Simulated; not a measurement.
Cn, configuration [Ar] 3d(3/2: 4, 5/2: 6) 4s2 4p6 4d10 4f14 5s2 5p6 5d10 5f14 6s2 6p6 6d10 7s2 (a chosen configuration; the ground configuration is not known). All-electron calculation, Dirac Kohn-Sham, PBE, spin-unpolarised, spherical densities, finite nucleus; Fermi nuclear charge, rms radius 6.07 fm (estimated from 0.836 A^(1/3) + 0.57 fm). Program: a radial shooting solver on a logarithmic mesh with Libxc functionals.

Unscreened Slater integrals over Kohn-Sham orbitals (eV). Large and small components are both included.

\begin{tabular}{lr}
integral & value \\ \hline
F0(6d5/2,6d5/2) & 13.551 \\
F2(6d5/2,6d5/2) & 7.0462 \\
F4(6d5/2,6d5/2) & 4.6661 \\
F0(6d5/2,7s1/2) & 11.203 \\
G2(6d5/2,7s1/2) & 4.1743 \\
F0(6d5/2,6d3/2) & 14.139 \\
F2(6d5/2,6d3/2) & 7.3528 \\
G2(6d5/2,6d3/2) & 7.3056 \\
G4(6d5/2,6d3/2) & 4.8564 \\
F0(6d5/2,6p3/2) & 15.793 \\
F2(6d5/2,6p3/2) & 7.6568 \\
G1(6d5/2,6p3/2) & 8.7244 \\
G3(6d5/2,6p3/2) & 5.4600 \\
F0(7s1/2,7s1/2) & 9.9818 \\
F0(7s1/2,6d3/2) & 11.492 \\
G2(7s1/2,6d3/2) & 3.6857 \\
F0(7s1/2,6p3/2) & 12.194 \\
G1(7s1/2,6p3/2) & 1.7196 \\
F0(6d3/2,6d3/2) & 14.814 \\
F2(6d3/2,6d3/2) & 7.7791 \\
F0(6d3/2,6p3/2) & 16.767 \\
F2(6d3/2,6p3/2) & 8.4907 \\
G1(6d3/2,6p3/2) & 10.209 \\
G3(6d3/2,6p3/2) & 6.3842 \\
F0(6p3/2,6p3/2) & 19.863 \\
F2(6p3/2,6p3/2) & 10.869 \\
\end{tabular}

Time and hardware: the calculation behind this took 0.18 s on one thread (processor not recorded).
